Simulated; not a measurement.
# Two structures, one formula

The two ends of one reaction step of C$_{2}$H$_{10}$AlN, singlet (PBE0-D4/def2-TZVP).

A:

```
atom    x (Å)    y (Å)    z (Å)
 Al1  -0.4444  -0.6954   1.0593
  C2  -1.2582   1.1050   1.0649
  H3  -1.2412  -1.8742   0.3060
  H4   0.4222  -1.1203   2.3471
  H5   1.7674   0.1764   0.0958
  N6   1.1017  -0.4935  -0.2775
  C7   0.6885  -0.1080  -1.6345
  H8  -2.0337   1.1689   1.8360
  H9  -1.7433   1.3638   0.1179
 H10  -0.5340   1.8954   1.2942
 H11   1.5808  -1.3889  -0.2959
 H12   0.2106   0.8698  -1.5920
 H13  -0.0459  -0.8299  -1.9912
 H14   1.5295  -0.0691  -2.3301
```

B:

```xyz
14
angstrom
Al -0.4033 -1.2862 0.5719
C -0.8699 1.7848 1.3825
H -1.8540 -1.1602 -0.0518
H -0.0948 -1.6765 2.0761
H -0.0432 1.5170 0.7209
N 0.9759 -1.0664 -0.5151
C 0.9628 -0.7179 -1.9190
H -0.9641 1.0540 2.1884
H -1.7975 1.8258 0.8133
H -0.6640 2.7606 1.8221
H 1.9147 -1.1718 -0.1600
H -0.0690 -0.6243 -2.2671
H 1.4467 -1.4786 -2.5433
H 1.4598 0.2396 -2.1188
```

Basis: def2-TZVPP; cores frozen in the correlated methods. B3LYP uses VWN-RPA correlation.

Task: Which structure is lower at CCSD(T), and by how much? (To be estimated.)

Result: The calculation gives: A, by 0.206 eV (electronic energy, against the other). By their contacts, A is C₂H₁₀AlN ([CH3][NH2][AlH2][CH3]) and B is a complex of CH₆AlN ([CH3][NH][AlH2]) + CH₄.

All methods give the same order:

| method | E(B) − E(A) (eV) |
| --- | --- |
| SPW92 | 0.333 |
| PBE-D4 | 0.185 |
| BLYP-D4 | 0.060 |
| r2SCAN-D4 | 0.218 |
| B97M-V | 0.180 |
| PBE0-D4 | 0.252 |
| B3LYP-D4 | 0.122 |
| r2SCAN0-D4 | 0.258 |
| BHLYP-D4 | 0.180 |
| CAM-B3LYP-D4 | 0.163 |
| wB97X-V | 0.219 |
| wB97M-V | 0.206 |
| B2PLYP | 0.117 |
| PBE-QIDH | 0.259 |
| RPA on PBE | 0.174 |
| HF | 0.097 |
| MP2 | 0.188 |
| CCSD | 0.198 |
| CCSD(T) | 0.206 |

The T1 diagnostic stays at or below 0.011.

Labels in which every atom is bracketed show which atoms are joined, not bond orders.

For scale, one of the runs: CCSD(T)/def2-TZVPP, 275 basis functions, launched by `dft run in.yaml --threads 4 --pin off --events-out ev --progress --plain --max-ram 9574MiB`. Time: 2.5 min of wall clock on 4 CPU threads of an Arm Neoverse V2; the host was shared. Peak host memory: 7.4 GiB.
